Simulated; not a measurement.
Species: I4+. Configuration: [Kr] 4d10 5s1.5 5p1 5d0.5 (fractional occupations, a model configuration). Method: Dirac Kohn-Sham, BP86, spin-unpolarised, spherical densities, finite nucleus; open shells fill j = l - 1/2 first; Fermi nuclear charge, rms radius 4.75 fm; computed with a radial shooting solver on a logarithmic mesh with Libxc functionals.

Spin-orbit splittings of the eigenvalues, e(l+1/2) - e(l-1/2), with zeta = 2 splitting/(2l+1) and mean radii in bohr:

shell,occ.,splitting (eV),zeta (eV),<r> j=l-1/2,<r> j=l+1/2
2p,6,298.9,199.3,0.09845,0.1041
3p,6,56.25,37.50,0.3040,0.3155
3d,10,11.83,4.731,0.2864,0.2901
4p,6,11.00,7.335,0.7712,0.7990
4d,10,1.744,0.6977,0.9048,0.9155
5p,1,1.650,1.100,1.976,2.037
5d,0.5,0.2154,0.08616,2.617,2.637

Cost: the run behind this took 0.13 s (wall time) on one thread (processor not recorded).
